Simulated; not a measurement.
Results of a calculation; reference values are marked as such.
The tennessine ion Ts6+ is in [Rn] 5f14 6d10 7s1. Level of theory: scalar-relativistic Kohn-Sham, PBE, spin-polarised, spherical densities, finite nucleus; Fermi nuclear charge, rms radius of each element as measured or else 0.836 A^(1/3) + 0.57 fm (a radial shooting solver on a logarithmic mesh with Libxc functionals). Open shells are filled with parallel spins first. One electron is removed from 5f, 6d, 7s, 6p in turn, with full relaxation. Which removal costs least, and what does each cost?

Answer. 7s 91.033 eV; 6d 102.14 eV; 6p 176.80 eV; 5f 218.51 eV. The 7s electron leaves first.

Time and hardware: 5 timed runs behind this needed 0.48 to 0.49 s of wall time each (median 0.49 s), on one thread (processor not recorded).
